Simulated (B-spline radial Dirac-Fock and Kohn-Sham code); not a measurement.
**Form factor and incoherent scattering function of Pa²²⁺**

System: Pa²²⁺, configuration [Xe] 4f14 5d1.

Input file task.json (cfg lists n, l and occupation; rrms is the nuclear radius in fm):

```json
{"items": [{
  "Z": 91,
  "q": 22,
  "cfg": [[1, 0, 2], [2, 0, 2], [2, 1, 6], [3, 0, 2], [3, 1, 6], [3, 2, 10], [4, 0, 2], [4, 1, 6], [4, 2, 10], [4, 3, 14], [5, 0, 2], [5, 1, 6], [5, 2, 1]],
  "A": 231,
  "rrms": 5.6995,
  "do": ["scatter"],
  "s": [0.0, 0.05, 0.06, 0.07, 0.08, 0.1, 0.12, 0.14, 0.17, 0.21, 0.25, 0.3, 0.35, 0.42, 0.51, 0.61, 0.72, 0.87, 1.04, 1.24, 1.48, 1.78, 2.13],
  "pz": [0, 0.1, 0.2, 0.3, 0.4, 0.5, 0.6, 0.8, 1.0, 1.2, 1.4, 1.6, 1.8, 2.0, 2.5, 3.0, 4.0, 5.0, 7.0, 10.0, 15.0, 20.0, 30.0, 40.0, 60.0, 100.0],
  "hv_scatter": [5000, 20000, 30000, 50000, 100000, 200000, 500000, 1000000]
}]}
```

Run with: `python xray_run.py task.json out`

Model: relativistic Hartree-Fock (Dirac-Fock) wave functions, averaged over the configuration. Program: a radial atomic solver. f₀ is the Fourier transform of the spherical electron density, S the Waller-Hartree incoherent function, and s = sin θ/λ. The electron scattering factor follows from the Mott-Bethe formula f_e = 0.023934 Å⁻¹·(Z − f₀)/s².

| s (Å⁻¹) | f₀ | S | f_e (Å) |
| --- | --- | --- | --- |
| 0 | 69.000 | 0.000 | – |
| 0.05 | 68.814 | 0.161 | 212.398 |
| 0.06 | 68.733 | 0.231 | 148.040 |
| 0.07 | 68.637 | 0.314 | 109.233 |
| 0.08 | 68.526 | 0.409 | 84.045 |
| 0.1 | 68.263 | 0.633 | 54.419 |
| 0.12 | 67.943 | 0.903 | 38.322 |
| 0.14 | 67.570 | 1.215 | 28.611 |
| 0.17 | 66.912 | 1.756 | 19.949 |
| 0.21 | 65.866 | 2.594 | 13.641 |
| 0.25 | 64.643 | 3.541 | 10.093 |
| 0.3 | 62.903 | 4.835 | 7.472 |
| 0.35 | 60.971 | 6.208 | 5.867 |
| 0.42 | 58.035 | 8.192 | 4.473 |
| 0.51 | 54.052 | 10.754 | 3.400 |
| 0.61 | 49.610 | 13.543 | 2.662 |
| 0.72 | 44.964 | 16.496 | 2.125 |
| 0.87 | 39.311 | 20.241 | 1.634 |
| 1.04 | 33.939 | 23.967 | 1.263 |
| 1.24 | 28.828 | 27.690 | 0.968 |
| 1.48 | 24.030 | 31.569 | 0.732 |
| 1.78 | 19.659 | 35.904 | 0.539 |
| 2.13 | 16.355 | 40.430 | 0.394 |

f₀ starts at the number of electrons, 69, and has fallen to half at s ≈ 1.02 Å⁻¹. The sum of ⟨r²⟩ over the electrons is 10.11 bohr². For an ion f_e diverges as s goes to zero, because of the net charge.

Values without a named source are computed, but for edge energies of neutral atoms, which are taken from tables.
